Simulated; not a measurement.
## Nudged elastic band run: BF3H2

input.yaml

```yaml
crystal:
  periodic: [false, false, false]
  atoms:
    - { symbol: B, position_ang: [-0.071931, 0.316579, 0.055007] }
    - { symbol: H, position_ang: [-0.236434, 1.043302, 0.992609] }
    - { symbol: F, position_ang: [1.138302, -0.168398, -0.221618] }
    - { symbol: F, position_ang: [-1.026551, 0.087865, -0.820103] }
    - { symbol: F, position_ang: [-0.273187, -1.747762, 1.278043] }
    - { symbol: H, position_ang: [0.575701, -1.934186, 0.946461] }
basis:
  gaussian: { orbitals: def2-SVP }
hamiltonian:
  xc: b3lyp
neb:
  order_check: false
  images: 5
  f_tol: 0.05
  max_iterations: 60
  final_atoms:
    - { symbol: B, position_ang: [-0.03389691, -0.65390362, -0.52574848] }
    - { symbol: H, position_ang: [0.15926562, 0.48413218, 2.1153552] }
    - { symbol: F, position_ang: [1.15954607, -0.1927346, -0.82428937] }
    - { symbol: F, position_ang: [-1.09883858, 0.07827055, -0.76221344] }
    - { symbol: F, position_ang: [-0.16370997, -1.85523347, -0.0072437] }
    - { symbol: H, position_ang: [0.08353377, -0.26313104, 2.23453879] }
  initial_path:
    images:
      - { positions_ang: [[-0.071931, 0.316579, 0.055007], [-0.236434, 1.043302, 0.992609], [1.138302, -0.168398, -0.221618], [-1.026551, 0.087865, -0.820103], [-0.273187, -1.747762, 1.278043], [0.575701, -1.934186, 0.946461]] }
      - { positions_ang: [[-0.03162337, 0.19840205, 0.02458038], [-0.17458084, 0.73313341, 1.15943066], [1.1689627, -0.16758016, -0.35145054], [-1.03326752, 0.04551938, -0.80416827], [-0.18608592, -1.67112589, 1.05869013], [0.36249494, -1.54094878, 1.14331664]] }
      - { positions_ang: [[0.00868426, 0.08022509, -0.00584624], [-0.11272767, 0.42296481, 1.32625231], [1.1996234, -0.16676233, -0.48128308], [-1.03998404, 0.00317375, -0.78823353], [-0.09898484, -1.59448977, 0.83933725], [0.14928888, -1.14771156, 1.34017229]] }
      - { positions_ang: [[0.04899189, -0.03795186, -0.03627286], [-0.05087451, 0.11279622, 1.49307397], [1.2302841, -0.16594449, -0.61111562], [-1.04670055, -0.03917187, -0.7722988], [-0.01188376, -1.51785366, 0.61998438], [-0.06391718, -0.75447434, 1.53702793]] }
      - { positions_ang: [[0.02136229, -0.24326911, -0.1994314], [0.0191722, 0.23657488, 1.70050105], [1.20670476, -0.17487453, -0.68217354], [-1.0640799, -2.44e-05, -0.76893701], [-0.06249249, -1.6303136, 0.41090835], [-0.01476686, -0.59069324, 1.76953155]] }
      - { positions_ang: [[-0.00626731, -0.44858637, -0.36258994], [0.08921891, 0.36035353, 1.90792812], [1.18312541, -0.18380456, -0.75323146], [-1.08145924, 0.03912307, -0.76557522], [-0.11310123, -1.74277354, 0.20183233], [0.03438346, -0.42691214, 2.00203517]] }
      - { positions_ang: [[-0.03389691, -0.65390362, -0.52574848], [0.15926562, 0.48413218, 2.1153552], [1.15954607, -0.1927346, -0.82428937], [-1.09883858, 0.07827055, -0.76221344], [-0.16370997, -1.85523347, -0.0072437], [0.08353377, -0.26313104, 2.23453879]] }
```

Command:

```bash
$ dft run input.yaml --threads 1 --pin off --max-ram 2048MiB --backend cpu --events-out ev --progress --plain --runs-dir out
```

Output, in part (warnings, iteration lines, the closing report on the highest movable image, with atoms numbered from 0):

```
NEB end point (image 0): max|allowed force component| = 1.155e-2 eV/Å (the criterion of neb.relax_end_points is 1.000e-2)
NEB end point (image 6): max|allowed force component| = 5.177e-3 eV/Å (the criterion of neb.relax_end_points is 1.000e-2)
NEB iter   1: max|band force component| = 9.039e1 eV/Å  barrier→ = 10.8419 eV  barrier← = 12.0705 eV  Δτ_max = 0.2000 Å  (163 SCF iters)
NEB iter   2: max|band force component| = 3.319e0 eV/Å  barrier→ = 0.9495 eV  barrier← = 2.1782 eV  Δτ_max = 0.1916 Å  (163 SCF iters)
NEB iter   3: max|band force component| = 8.240e0 eV/Å  barrier→ = 0.8967 eV  barrier← = 2.1254 eV  Δτ_max = 0.1041 Å  (147 SCF iters)
NEB iter   4: max|band force component| = 1.444e0 eV/Å  barrier→ = 0.9512 eV  barrier← = 2.1799 eV  Δτ_max = 0.1831 Å  (146 SCF iters)
NEB iter   5: max|band force component| = 2.651e0 eV/Å  barrier→ = 0.7760 eV  barrier← = 2.0047 eV  Δτ_max = 0.0920 Å  (144 SCF iters)
NEB iter   6: max|band force component| = 1.634e0 eV/Å  barrier→ = 0.5187 eV  barrier← = 1.7474 eV  Δτ_max = 0.0916 Å  (138 SCF iters)
NEB iter   7: max|band force component| = 2.114e0 eV/Å  barrier→ = 0.4732 eV  barrier← = 1.7019 eV  Δτ_max = 0.0444 Å  (140 SCF iters)
NEB iter   8: max|band force component| = 7.704e-1 eV/Å  barrier→ = 0.3718 eV  barrier← = 1.6005 eV  CI = image 3  Δτ_max = 0.0899 Å  (144 SCF iters)
NEB iter   9: max|band force component| = 1.030e0 eV/Å  barrier→ = 0.5335 eV  barrier← = 1.7621 eV  CI = image 3  Δτ_max = 0.0870 Å  (141 SCF iters)
NEB iter  10: max|band force component| = 1.021e0 eV/Å  barrier→ = 0.6814 eV  barrier← = 1.9101 eV  CI = image 3  Δτ_max = 0.1878 Å  (139 SCF iters)
NEB iter  11: max|band force component| = 2.535e0 eV/Å  barrier→ = 0.9926 eV  barrier← = 2.2213 eV  CI = image 3  Δτ_max = 0.0689 Å  (142 SCF iters)
NEB iter  12: max|band force component| = 1.866e0 eV/Å  barrier→ = 0.8737 eV  barrier← = 2.1024 eV  CI = image 3  Δτ_max = 0.0572 Å  (135 SCF iters)
NEB iter  13: max|band force component| = 3.650e-1 eV/Å  barrier→ = 0.8584 eV  barrier← = 2.0871 eV  CI = image 3  Δτ_max = 0.0067 Å  (135 SCF iters)
NEB iter  14: max|band force component| = 1.993e-1 eV/Å  barrier→ = 0.8553 eV  barrier← = 2.0840 eV  CI = image 3  Δτ_max = 0.0165 Å  (117 SCF iters)
NEB iter  15: max|band force component| = 6.715e-2 eV/Å  barrier→ = 0.8525 eV  barrier← = 2.0812 eV  CI = image 3  Δτ_max = 0.0060 Å  (124 SCF iters)
NEB iter  16: max|band force component| = 2.219e-2 eV/Å  barrier→ = 0.8522 eV  barrier← = 2.0809 eV  CI = image 3  Δτ_max = 0.0000 Å  (231 SCF iters)
Total energy: -8854.91660899 eV, -325.4121833024 hartree
Atom 0 at     0.045678    -0.214090     0.033767 Å, force    -0.006305     0.003228    -0.016181 eV/Å
Atom 1 at    -0.027497     0.287276     1.282321 Å, force     0.002588    -0.005941    -0.000565 eV/Å
Atom 2 at     1.239919    -0.030559    -0.511452 Å, force     0.020276    -0.006962     0.012179 eV/Å
Atom 3 at    -1.053478     0.027301    -0.667033 Å, force    -0.018121    -0.007742     0.007340 eV/Å
Atom 4 at    -0.036022    -1.685986     0.690315 Å, force     0.000436     0.023139    -0.004282 eV/Å
Atom 5 at    -0.062699    -0.786541     1.402482 Å, force     0.001125    -0.005723     0.001509 eV/Å
Dipole moment:    -0.027681     0.042075     0.423749 e Å
```

It converged. Neighbouring images differ by up to 1.5 eV, so the band resolves the path poorly. A vibrational analysis at the climbing image gives one clearly imaginary mode, 1230i cm⁻¹: a first-order saddle point. The orbitals stay closed-shell, which can raise the energy where a bond breaks towards radicals; this wasn't checked here.

Final band (atoms are numbered from 1 in the order of the input):

```json
{"image": "0", "path coordinate (Å)": "0.00", "energy (eV)": "0.00", "B1–H2 (Å)": "1.20", "F5–H6 (Å)": "0.93", "B1–F5 (Å)": "2.41"}
{"image": "1", "path coordinate (Å)": "0.84", "energy (eV)": "0.06", "B1–H2 (Å)": "1.20", "F5–H6 (Å)": "0.93", "B1–F5 (Å)": "2.35"}
{"image": "2", "path coordinate (Å)": "1.68", "energy (eV)": "0.11", "B1–H2 (Å)": "1.21", "F5–H6 (Å)": "0.93", "B1–F5 (Å)": "2.22"}
{"image": "3", "path coordinate (Å)": "2.51", "energy (eV)": "0.85", "B1–H2 (Å)": "1.35", "F5–H6 (Å)": "1.15", "B1–F5 (Å)": "1.61"}
{"image": "4", "path coordinate (Å)": "3.12", "energy (eV)": "-0.64", "B1–H2 (Å)": "1.78", "F5–H6 (Å)": "1.74", "B1–F5 (Å)": "1.36"}
{"image": "5", "path coordinate (Å)": "3.73", "energy (eV)": "-1.18", "B1–H2 (Å)": "2.33", "F5–H6 (Å)": "2.34", "B1–F5 (Å)": "1.32"}
{"image": "6", "path coordinate (Å)": "4.33", "energy (eV)": "-1.23", "B1–H2 (Å)": "2.88", "F5–H6 (Å)": "2.76", "B1–F5 (Å)": "1.31"}
```

Time of the run: 2.4 min on 1 thread of Arm Neoverse V1 (shared host), peak memory 0.1 GiB.
